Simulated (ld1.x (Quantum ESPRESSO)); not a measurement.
**Br (Z = 35): TM pseudisation with PBE, scalar-relativistic reference atom.**

ld1.x (Quantum ESPRESSO) 7.5 input, shortened:

```
&input
   title='Br', zed=35., rel=1, dft='PBE', iswitch=3,
   config='[Ar] 3d10 4s2 4p3 4d-2'
 /
 &inputp
   pseudotype=2, tm=.true., lloc=2,
   nlcc=.true., new_core_ps=.true., rcore=1.25
 /
3
4S  1  0   2.00   0.00  1.40  1.40  0.0
4P  2  1   3.00   0.00  1.25  1.25  0.0
4D  3  2  -2.00   0.20  1.45  1.45  0.0
 &test
   configts(1)='4s2 4p3'
 /
```

All-electron outer shells of the reference configuration (PBE, scalar-relativistic, ld1.x):

```csv
shell,level (eV),outermost node (bohr),outermost maximum (bohr)
4s,-41.84,0.67,1.39
4p,-28.23,0.70,1.58
```

What the tests gave:

```
Cutoffs needed           : 70 Ry and 140 Ry (the cutoffs (Ry, on a coarse ladder) from which the occupation-weighted sum of valence levels, in a spherical-Bessel basis at the reference potential, stays within 10 and 1 mRy of its value at 400 Ry)
Ghost test               : no extra level below or beside the all-electron valence levels (s, p, d, f tested) (spherical-Bessel basis up to 400 Ry, 20 bohr box)
Largest excitation error : -70 meV (all-electron minus pseudo) for 4s2 4p1, out of 7 test configurations
```

Generation and tests took about 1.1 s on one core of a shared server CPU.
